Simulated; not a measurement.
Reactions of CH$_{6}$O$_{4}$Si, SMILES `OC[Si](O)(O)O`.

Isolated molecules relaxed with PBE0-D4/def2-TZVP; ΔE leaves out vibrations. CCSD(T)/CBS is the MP2 limit (def2-TZVPP, def2-QZVPP) plus CCSD(T) − MP2 in def2-TZVPP, frozen cores. This one scheme is used for every species. DFT in def2-TZVPP. For Se outer-core shells are correlated without core-valence functions, which leaves a few kJ/mol of doubt a bond. Scalar relativity is left out up to krypton. One conformer a species, not always the lowest.

```tsv
reaction	CCSD/CBS(def2) (kcal/mol)	ωB97M-V (kcal/mol)	PBE-D4 (kcal/mol)	HF/CBS(def2) (kcal/mol)	CCSD(T)/CBS(def2) (kcal/mol)
`OC[Si](O)(O)O` + `CO[SiH](C)O` → `CO[SiH](C)O[Si](O)(O)O` + CH₃OH	-37.3	-35.1	-31.6	-42.7	-36.4
`OC[Si](O)(O)O` + H₂O → orthosilicic acid + CH₃OH	-31.7	-30.6	-27.5	-37.8	-30.8
`OC[Si](O)(O)O` + `O[SiH2]F` → `O[Si](O)(O)O[SiH2]F` + CH₃OH	-36.2	-33.8	-30.3	-42.5	-35.2
`OC[Si](O)(O)O` + `[AlH2][Cl]` → `O[CH2][AlH][Cl]` + `O[SiH](O)O`	2.0	2.4	1.5	2.9	1.9
`OC[Si](O)(O)O` + H₂Se → `O[Si](O)(O)[SeH]` + CH₃OH	-18.2	-16.7	-17.3	-18.6	-18.2
`OC[Si](O)(O)O` + `O[SiH2]O[SiH](F)F` → `O[SiH2]O[Si](O)(O)O` + `OC[SiH](F)F`	0.2	-0.3	-0.2	0.9	0.1
`OC[Si](O)(O)O` + H₂S → `O[Si](O)(O)S` + CH₃OH	-17.9	-17.1	-17.4	-19.3	-17.9
`OC[Si](O)(O)O` + silanol → `O[SiH2]C[Si](O)(O)O` + H₂O	-35.0	-34.4	-33.5	-28.5	-35.7
`OC[Si](O)(O)O` + `NBCl` → `OCNBCl` + `O[SiH](O)O`	8.3	9.3	9.2	6.3	8.3
```

Largest T1 diagnostic: 0.012, for `O[SiH2]O[SiH](F)F`.

Wall-clock times of runs on species here (3 to 19 atoms): PBE-D4/def2-TZVPP single point (22 runs), 0.2 to 15 s each on 2 to 6 threads, plus one NVIDIA H100 GPU for 5 of the runs; PBE0-D4/def2-TZVP vibrational analysis (13 runs), 0.8 s to 4.1 min each on 2 to 4 threads. They ran on various AMD EPYC, Arm Neoverse and Intel Xeon processors (where recorded). Some hosts and some GPUs were shared with other jobs. The program was a development build.
